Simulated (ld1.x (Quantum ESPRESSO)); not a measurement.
# Ta (Z = 73) PAW: all-electron and pseudo phase curves

* Element: tantalum
* Generator: ld1.x (Quantum ESPRESSO) 7.5
* Type: PAW
* Functional: LDA (PZ)
* Relativity: scalar-relativistic
* Frozen core: [Kr] 4d10 4f14
* Valence charge: 13
* Reference configuration: 5s2 5p6 5d3 6s1 6p0 (charge +1)
* Partial waves: 5s (bound): rcut 1.60, rcutus 1.95 bohr; 6s (bound): rcut 1.60, rcutus 1.95 bohr; 5p (bound): rcut 1.90, rcutus 2.05 bohr; 6p (bound, empty): rcut 1.90, rcutus 2.05 bohr; 5d (bound): rcut 1.70, rcutus 2.05 bohr; 5d channel at 1.1 Ry: rcut 1.70, rcutus 2.05 bohr
* Local potential: all-electron potential smoothed inside 1.45 bohr (lloc = -1)
* Core correction: Bessel-smoothed model core inside 1.15 bohr
* Augmentation charge: PSQ, inside the norm-conserving radii

The phase is arctan(r·u′/u) with u = r·R(r), unwrapped; energies in Ry, scanned from -8 to 5 Ry. A pole is an energy at which the radial function vanishes at the test radius. The pseudo phase is shifted by a multiple of π to meet the all-electron one at the reference energy, and phase errors are pseudo minus all-electron; the curves can meet again beyond the range given. Levels narrower than the energy grid can be missing from the lists of poles.

**Question.** For each channel, where are the poles, and over which energies does the pseudopotential scatter like the atom?

**Answer.**

```
channel  radius (bohr)  reference energy (Ry)  poles, all-electron  poles, pseudo  unbroken range about the reference energy with phases within 0.05 rad  phase error 1 Ry above the reference energy (rad)
      s           2.26                  -0.88          -5.79, 4.27    -5.79, 4.27                                                        the whole range                                             +0.000
      p           2.26                  -0.50                -3.09          -3.09                                                              below 1.6                                             -0.003
      d           2.26                  -0.79                 0.56           0.56                                                              below 4.5                                             +0.000
```

Note: ghost state, extra bound levels that the all-electron valence spectrum of the same l lacks: d at -272.4 eV (p not tested). A true bound ghost makes a file unfit for plane-wave use. Its overlap operator is not positive definite in a basis up to 400 Ry (lowest eigenvalue p -0.10), so the file is unfit for use: the generalised eigenproblem breaks down once the basis is large enough, and its test numbers describe a broken file.

Phases in the p channel:

```tsv
E (Ry)	all-electron	pseudo
-8.00	1.389	1.387
-7.52	1.380	1.378
-7.04	1.369	1.368
-6.56	1.357	1.355
-6.08	1.340	1.339
-5.60	1.318	1.317
-5.12	1.285	1.284
-4.64	1.226	1.224
-4.16	1.067	1.064
-3.68	-0.318	-0.321
-3.20	-1.517	-1.517
-2.72	-1.670	-1.671
-2.24	-1.739	-1.740
-1.76	-1.790	-1.790
-1.28	-1.839	-1.840
-0.80	-1.897	-1.897
-0.32	-1.973	-1.973
0.16	-2.088	-2.088
0.64	-2.285	-2.290
1.12	-2.670	-2.691
1.60	-3.335	-3.385
2.08	-3.922	-3.970
2.56	-4.231	-4.267
3.04	-4.393	-4.421
3.52	-4.489	-4.514
4.00	-4.553	-4.576
4.48	-4.599	-4.622
4.96	-4.634	-4.657
```

Time and hardware: the run behind this took 4.1 s of wall time on one thread (processor not recorded).
